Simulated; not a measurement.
Correlation energies from several functionals, in hartree. Species: Ar3+ [Ne] 3s2 3p3; Cd [Kr] 4d10 5s2; Po+ [Hg] 6p3; Mn [Ar] 3d5 4s2. Method: non-relativistic Kohn-Sham, exchange-only LDA, spin-polarised, spherical densities, point nucleus; computed with a radial shooting solver on a logarithmic mesh with Libxc functionals. Every spin shell is full or empty, so the densities are truly spherical. Functionals are evaluated on that one density, not self-consistently.

functional,Ar3+,Cd,Po+,Mn
PW92,-1.2290,-4.5479,-8.6955,-2.0491
VWN5,-1.2354,-4.5677,-8.7310,-2.0591
PZ,-1.2224,-4.5461,-8.7018,-2.0383
Wigner,-0.71116,-2.5592,-4.4273,-1.2105
Chachiyo,-1.2047,-4.4868,-8.6010,-2.0089
PBEsol,-0.66288,-2.8675,-5.7371,-1.2018
LYP,-0.62027,-2.4236,-4.5038,-1.0828
P86,-0.64448,-2.8715,-5.7613,-1.1882
OP (B88),-0.59312,-2.3486,-4.4135,-1.0345
TPSS,-0.56931,-2.5334,-5.1223,-1.0431
revTPSS,-0.58274,-2.5661,-5.1651,-1.0650
r2SCAN,-0.56958,-2.5543,-5.1769,-1.0647
B95,-0.67622,-3.0745,-6.3686,-1.2305

Run times: 4 timed runs behind this took 0.19 to 0.47 s of wall time each, on one thread (processor not recorded).
